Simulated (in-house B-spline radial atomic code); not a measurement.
RPA and G0W0 on B3LYP (VWN-RPA): Lv⁵⁺

Configuration [Rn] 5f14 6d10 7s1, highest spin, mean-field start B3LYP (VWN-RPA). Computed with an all-electron radial atomic-structure program (B-spline basis): all electrons, scalar-relativistic (spin-free one-electron X2C), finite nucleus, each spin shell either full or empty, empty states to l = 9 with an (l + 1/2)⁻⁴ tail; G0W0 by contour deformation at full frequency.

The configuration is carried over from the isoelectronic series.

Without the two-electron picture change, the correlation of inner shells comes somewhat too large for so heavy an element.

Command:
```bash
python run_gw.py task.json out
```
Settings (radii: box in bohr, nucleus in fm):
```
Z                        116
electrons                111
configuration            [Rn] 5f14 6d10 7s1
hamiltonian              x2c
method                   b3lyp
lmax                     9
rms_radius               6.12259
spin_polarised           True
box_radius               10.43
intervals                66
```

Run time, properties included: 24 s on 1 thread of Arm Neoverse N1 (shared host).

Energies (hartree):

```
                                     term         value
                         mean-field total  -51789.61064
Hartree-Fock functional on these orbitals  -51772.02208
                      direct second order       -12.373
                    second-order exchange        2.9668
                         SOSEX correction        2.8297
```

Problem. What is the RPA correlation energy, and what remains with SOSEX?

Solution. RPA gives -11.025 hartree (-2.7 eV per electron); RPA + SOSEX gives -8.195, and the second-order doubles -9.4059 hartree (no singles). RPA lacks exchange-type terms and so overcorrelates at short range.

Quasi-particle levels (eV):

| level | occupied | mean field | Σx - vxc | Σc | QP weight | G0W0 |
| --- | --- | --- | --- | --- | --- | --- |
| 7s up | yes | -70.13 | -3.40 | ? | ? | ? |
| 6d down | yes | -77.75 | -5.74 | -0.66 | 0.926 | -84.15 |
| 6d up | yes | -78.30 | -6.14 | -0.59 | 0.875 | -85.03 |
| 7s down | no | -66.83 | 6.74 | -2.86 | 0.963 | -62.95 |

G0W0 = mean field + (Σx - vxc) + Σc, with Σc (partial-wave tail included) taken at the quasi-particle energy. Only the outer levels were computed. Levels of low weight are left out.

Problem. Where does G0W0 put 7s up?

Solution. At -75.30 eV, with Σc = -1.76 eV and a quasi-particle weight of 0.958.
